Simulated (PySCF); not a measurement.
Magnetic shielding above rings: a mixed set.

Definitions: NICS(0) = −σiso at the ring centroid; NICS(1) = −σiso and NICS(1)zz = −σzz at ±1 Å along the ring normal z. Level: GIAO PBE0/pcSseg-1 (PySCF, non-relativistic, gas phase) on the GFN2-xTB geometries, one conformer each. Atom numbers follow the mapped SMILES.

Question: Order these rings by mean NICS(1)zz, lowest (most negative) first (ppm).
A. ring C3–C4–C5–C6–C7–C10 in `[CH:1]#[C:2][c:3]1[cH:4][cH:5][cH:6][c:7]([O:8][CH3:9])[cH:10]1`
B. ring P4–C5–C6 in `[CH:1]#[C:2][CH2:3][P@H+:4]1[CH:5]=[C:6]1[F:7]` (charge +1)
C. ring C5–C6–C7–C8–C9–C10 in `[CH2:1]=[CH:2][C:3](=[O:4])[c:5]1[cH:6][cH:7][cH:8][cH:9][cH:10]1`
D. ring C2–C3–C4–C6–C7–C8 in `[CH3:1][C:2]1=[CH:3][C:4]([Cl:5])=[CH:6][CH2:7][CH2:8]1`
E. ring C5–C6–Si7 in `[F:1][CH:2]([F:3])[CH2:4][C@H:5]1[CH2:6][SiH2:7]1`
F. ring C4–C5–N6–Si7–C8 in `[CH3:1][CH:2]([CH3:3])[C@@H:4]1[CH2:5][NH:6][SiH2:7][CH2:8]1`

Answer: C (-27.8), A (-25.9), E (-16.8), B (-14.5), F (-2.3), D (3.2).

```
                SMILES                                                     ring  NICS(0)  NICS(1)  NICS(1)zz  HOMA  rms pucker (Å)  ring atoms with four or more neighbours
      C=CC(=O)c1ccccc1         6-membered carbocycle; formal bonds all aromatic     -8.1    -11.2      -27.8  0.99            0.00                                        0
       C#Cc1cccc(OC)c1         6-membered carbocycle; formal bonds all aromatic     -9.4    -10.9      -25.9  0.99            0.00                                        0
  FC(F)C[C@H]1C[SiH2]1         3-membered ring with Si; formal bonds all single    -27.9     -8.3      -16.8     –            0.00                                        3
      C#CC[P@H+]1C=C1F  3-membered ring with P; formal bonds 1 double, 2 single    -25.6     -8.7      -14.5     –            0.00                                        1
CC(C)[C@@H]1CN[SiH2]C1   5-membered ring with N and Si; formal bonds all single     -6.4     -3.4       -2.3     –            0.17                                        4
       CC1=CC(Cl)=CCC1   6-membered carbocycle; formal bonds 2 double, 4 single      0.6     -1.6        3.2     –            0.17                                        2
```

NICS(0) gives another order. The isotropic NICS(1) gives another order. HOMA uses Krygowski's 1993 parameters; it is left out where a ring has a four-coordinate atom, a triple bond, no multiple bond or a kind of bond without parameters. NICS(1) and NICS(1)zz are means over the two faces.

Timing: 6 timed runs behind this (PBE0/pcSseg-1 NMR shielding; inputs of 12 to 23 atoms) took 21 s to 2.4 min of wall time each (median 43 s), on one thread of various Arm Neoverse and Intel Xeon processors (where recorded). Some hosts were shared, so the times are rough.
